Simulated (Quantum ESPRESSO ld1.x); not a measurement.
Values are calculated unless marked as measured or tabulated.
All-electron atom: Es XLIII in [Ar] 3d10 4s2 4p5 4d10 4f11 5p1 (not the ground configuration). Level of theory: Dirac Kohn-Sham, PBEsol, spin-unpolarised, spherical densities, point nucleus; open shells are shared between the two j in proportion to 2j + 1 (ld1.x of Quantum ESPRESSO 7.5).

Normalised radial functions P(r) = r R(r) (large component), r in bohr:

```
   r/bohr * 5p3/2, o 6p1/2 (the largest magnitude, 1.61, reaches the edge; | marks zero, & curves that meet)
0.0005808                             &
0.0007623                             &
 0.001001                             *o
 0.001313                             *o
 0.001724                             *o
 0.002263                             *o
  0.00297                             |*o
 0.003899                             |*o
 0.005117                             | *o
 0.006717                             | *o
 0.008817                             |  *o
  0.01157                             |    &
  0.01519                             |     o*
  0.01994                             |      o*
  0.02617                             |     o  *
  0.03435                             |   o    *
  0.04545                             o    *
  0.05966                        o   *|
  0.07831                    &        |
   0.1028                *     o      |
   0.1349                      *      o
   0.1771                             |     *   o
   0.2324                             |          o     *
   0.3051                           o |          *
   0.4005              o    *         |
   0.5256  *                 o        |
     0.69      *                      |             o
   0.9056                    *        |                       o
    1.189                           * |           o
     1.56                             * o
    2.048                             &
    2.688                             &
```

5p3/2: eigenvalue -1506.5 eV, 3 radial nodes at r = 0.0567, 0.158, 0.356 bohr, <r> = 0.562 bohr, 90 % of the charge inside 0.784 bohr. 6p1/2 (empty): eigenvalue -1024.4 eV, 4 radial nodes at r = 0.0456, 0.134, 0.296, 0.585 bohr, <r> = 0.827 bohr, 90 % of the charge inside 1.14 bohr.

Timing: the run behind this took 1 s on one thread (processor not recorded).
